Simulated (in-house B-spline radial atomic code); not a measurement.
**Binding energies in Pu89+**

NIST's tabulated ground configuration is [He] 2s2 2p1; each binding energy is the energy of the ion with one electron taken from that subshell, relaxed, less that of the parent. All numbers are computed (Dirac-Hartree-Fock, average of configuration; Fermi nucleus of rms radius 5.8948 fm) with a B-spline radial code for spherical atoms, not measured. Energies include first-order Breit, QED and recoil terms.

| subshell | X-ray name | binding energy (eV) | -ε (eV) | relaxation (eV) |
| --- | --- | --- | --- | --- |
| 1s | K | 134263 | 134963.0 | 11.0 |
| 2s | L1 | 33704.6 | 33805.1 | 0.9 |
| 2p | L2,3 | 30351.4 | 30403.8 | 0.9 |

Relaxation = -ε minus the binding energy without Breit, QED and recoil terms.

Question: What does it cost to remove two 2s electrons?

Answer: 67884 eV, which is 475.3 eV more than the two single binding energies together.

Question: What does it cost to remove both a 2s and a 2p electron?

Answer: 64497 eV, which is 441 eV more than the two single binding energies together.

Question: What does it cost to remove two 1s electrons?

Answer: 270840 eV, which is 2319 eV more than the two single binding energies together.

Time and hardware: 7 timed runs behind this took 0.06 to 0.32 s of wall time each (median 0.16 s), on one thread (processor not recorded).
